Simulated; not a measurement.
Results of a calculation; reference values are marked as such.
Excited configurations of Rn2+: one electron is placed in a higher orbital outside [Hg] 6p3. The ground configuration is [Hg] 6p4. Code: a radial shooting solver on a logarithmic mesh with Libxc functionals. Model: scalar-relativistic Kohn-Sham, PBE, spin-unpolarised, spherical densities, finite nucleus; Fermi nuclear charge, rms radius 5.6915 fm. Excitation = E - E(ground); binding = E(ion) - E, where the ion is the core of charge +3; n* = 3/sqrt(2 binding) in atomic units, and the quantum defect is n - n*.

| outer orbital | excitation (eV) | binding (eV) | n* | eigenvalue (eV) |
|---|---|---|---|---|
| 5f | 18.938 | 10.772 | 3.372 | -7.292 |
| 6d | 14.621 | 15.089 | 2.849 | -11.878 |
| 6f | 22.906 | 6.804 | 4.242 | -5.518 |
| 7s | 13.879 | 15.830 | 2.781 | -13.303 |
| 7p | 17.636 | 12.073 | 3.185 | -10.148 |
| 7d | 21.626 | 8.084 | 3.892 | -6.786 |
| 7f | 25.104 | 4.606 | 5.156 | -3.844 |

The Delta-SCF ionisation energy is 29.710 eV (NIST Atomic Spectra Database: 29 eV, semi-empirical). Self-interaction in the functional shifts the binding energies and quantum defects, so they are the method's values and not measured ones. Spin polarisation and multiplet splitting are left out, so open shells lie too high by an amount that depends on their filling. Spin-orbit splitting is averaged out at the scalar-relativistic level.

Beside tabulated values, note that spin-unpolarised runs miss the spin-polarisation part of the exchange energy of open shells, and scalar-relativistic runs lack spin-orbit coupling.

Run times: 9 timed runs behind this needed 0.13 to 0.16 s of wall time each (median 0.14 s), on one thread (processor not recorded).
